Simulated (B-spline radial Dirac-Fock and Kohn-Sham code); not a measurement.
# The Fl atom: differential elastic cross section for electrons at 140 eV

Method: relativistic (Dirac) partial waves in the static field of the Dirac-Fock atom with Furness-McCarthy exchange, without polarisation or absorption potentials. Computed with a radial finite-basis atomic code. Below a few hundred eV the neglected polarisation potential matters, most of all at small angles.

| θ (°) | dσ/dΩ (a₀²/sr) | Sherman function |
| --- | --- | --- |
| 5 | 92.1 | 0.005 |
| 10 | 55.7 | 0.014 |
| 15 | 30.0 | 0.034 |
| 20 | 16.5 | 0.066 |
| 25 | 9.45 | 0.105 |
| 30 | 5.19 | 0.152 |
| 35 | 2.42 | 0.222 |
| 40 | 0.793 | 0.379 |
| 45 | 0.135 | 0.843 |
| 50 | 0.143 | -0.099 |
| 55 | 0.418 | -0.223 |
| 60 | 0.623 | -0.226 |
| 65 | 0.619 | -0.283 |
| 70 | 0.469 | -0.435 |
| 75 | 0.332 | -0.688 |
| 80 | 0.324 | -0.747 |
| 85 | 0.438 | -0.549 |
| 90 | 0.555 | -0.397 |
| 95 | 0.547 | -0.337 |
| 100 | 0.378 | -0.361 |
| 105 | 0.147 | -0.565 |
| 110 | 0.0332 | -0.801 |
| 115 | 0.181 | 0.170 |
| 120 | 0.591 | 0.147 |
| 125 | 1.09 | 0.126 |
| 130 | 1.41 | 0.122 |
| 135 | 1.35 | 0.135 |
| 140 | 0.895 | 0.174 |
| 145 | 0.307 | 0.303 |
| 150 | 0.0103 | 0.338 |
| 155 | 0.415 | -0.223 |
| 160 | 1.70 | -0.099 |
| 165 | 3.68 | -0.055 |
| 170 | 5.85 | -0.031 |
| 175 | 7.52 | -0.014 |

The total elastic cross section is 29.1 a₀², the first transport cross section 10.8 a₀² and the second, weighted with (3/2) sin²θ, 8.67 a₀². The mean deflection is ⟨1 − cos θ⟩ = 0.370, and 17 % of the collisions scatter beyond 90°.

On this grid of angles the cross section has minima near 45°, 80°, 110°, 150°, from interference among the few low partial waves with large phase shifts.
